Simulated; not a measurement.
All-electron atom: Cm+ in [Rn] 5f7 6d1 7s1 (not the ground configuration).

Calculated with a radial shooting solver on a logarithmic mesh with Libxc functionals: Dirac Kohn-Sham, LDA (Slater exchange, Perdew-Wang correlation), spin-unpolarised, spherical densities, finite nucleus; open shells fill j = l - 1/2 first; Fermi nuclear charge, rms radius 5.8153 fm.

Energy parts (Ry):
| part | energy |
|---|---|
| total | -62647.7645 |
| kinetic | 78452.8169 |
| electron-nucleus | -163269.1700 |
| Hartree | 23173.5586 |
| exchange-correlation | -1004.9700 |

Orbitals (lengths in bohr, moments of r in powers of bohr; r(90%) holds 90 % of the orbital's charge):
[
 {"orbital": "1s1/2", "occ.": "2", "eigenvalue (Ry)": "-9428.022", "r(90%)": "0.0238", "<r^2>": "0.0002322"},
 {"orbital": "2s1/2", "occ.": "2", "eigenvalue (Ry)": "-1790.600", "r(90%)": "0.0840", "<r^2>": "0.003394"},
 {"orbital": "2p1/2", "occ.": "2", "eigenvalue (Ry)": "-1731.942", "r(90%)": "0.0725", "<r^2>": "0.002311"},
 {"orbital": "2p3/2", "occ.": "4", "eigenvalue (Ry)": "-1383.991", "r(90%)": "0.0868", "<r^2>": "0.003470"},
 {"orbital": "3s1/2", "occ.": "2", "eigenvalue (Ry)": "-458.6594", "r(90%)": "0.204", "<r^2>": "0.02199"},
 {"orbital": "3p1/2", "occ.": "2", "eigenvalue (Ry)": "-431.3227", "r(90%)": "0.196", "<r^2>": "0.01963"},
 {"orbital": "3p3/2", "occ.": "4", "eigenvalue (Ry)": "-350.2696", "r(90%)": "0.223", "<r^2>": "0.02570"},
 {"orbital": "3d3/2", "occ.": "4", "eigenvalue (Ry)": "-306.5779", "r(90%)": "0.199", "<r^2>": "0.01917"},
 {"orbital": "3d5/2", "occ.": "6", "eigenvalue (Ry)": "-290.5252", "r(90%)": "0.206", "<r^2>": "0.02077"},
 {"orbital": "4s1/2", "occ.": "2", "eigenvalue (Ry)": "-120.1729", "r(90%)": "0.428", "<r^2>": "0.1010"},
 {"orbital": "4p1/2", "occ.": "2", "eigenvalue (Ry)": "-107.5866", "r(90%)": "0.430", "<r^2>": "0.1001"},
 {"orbital": "4p3/2", "occ.": "4", "eigenvalue (Ry)": "-85.98191", "r(90%)": "0.482", "<r^2>": "0.1267"},
 {"orbital": "4d3/2", "occ.": "4", "eigenvalue (Ry)": "-65.85894", "r(90%)": "0.487", "<r^2>": "0.1246"},
 {"orbital": "4d5/2", "occ.": "6", "eigenvalue (Ry)": "-61.94264", "r(90%)": "0.502", "<r^2>": "0.1329"},
 {"orbital": "4f5/2", "occ.": "6", "eigenvalue (Ry)": "-35.41917", "r(90%)": "0.502", "<r^2>": "0.1233"},
 {"orbital": "4f7/2", "occ.": "8", "eigenvalue (Ry)": "-34.36154", "r(90%)": "0.509", "<r^2>": "0.1272"},
 {"orbital": "5s1/2", "occ.": "2", "eigenvalue (Ry)": "-27.73242", "r(90%)": "0.866", "<r^2>": "0.4216"},
 {"orbital": "5p1/2", "occ.": "2", "eigenvalue (Ry)": "-22.65391", "r(90%)": "0.903", "<r^2>": "0.4527"},
 {"orbital": "5p3/2", "occ.": "4", "eigenvalue (Ry)": "-17.24012", "r(90%)": "1.02", "<r^2>": "0.5740"},
 {"orbital": "5d3/2", "occ.": "4", "eigenvalue (Ry)": "-9.76087", "r(90%)": "1.15", "<r^2>": "0.7087"},
 {"orbital": "5d5/2", "occ.": "6", "eigenvalue (Ry)": "-8.95313", "r(90%)": "1.19", "<r^2>": "0.7597"},
 {"orbital": "5f5/2", "occ.": "6", "eigenvalue (Ry)": "-0.99557", "r(90%)": "1.96", "<r^2>": "1.827"},
 {"orbital": "5f7/2", "occ.": "1", "eigenvalue (Ry)": "-0.89357", "r(90%)": "2.04", "<r^2>": "1.964"},
 {"orbital": "6s1/2", "occ.": "2", "eigenvalue (Ry)": "-4.54739", "r(90%)": "1.92", "<r^2>": "2.034"},
 {"orbital": "6p1/2", "occ.": "2", "eigenvalue (Ry)": "-3.04227", "r(90%)": "2.17", "<r^2>": "2.541"},
 {"orbital": "6p3/2", "occ.": "4", "eigenvalue (Ry)": "-2.16749", "r(90%)": "2.55", "<r^2>": "3.487"},
 {"orbital": "6d3/2", "occ.": "1", "eigenvalue (Ry)": "-0.61672", "r(90%)": "4.24", "<r^2>": "8.821"},
 {"orbital": "6d5/2", "occ.": "0", "eigenvalue (Ry)": "-0.56606", "r(90%)": "4.50", "<r^2>": "9.888"},
 {"orbital": "7s1/2", "occ.": "1", "eigenvalue (Ry)": "-0.74028", "r(90%)": "5.09", "<r^2>": "13.95"}
]

The highest occupied level is 6d3/2 at -8.391 eV. The electron density at the nucleus is 8.632e+06 e/bohr^3.

Run time: the run behind this took 0.29 s (wall time) on one thread (processor not recorded).
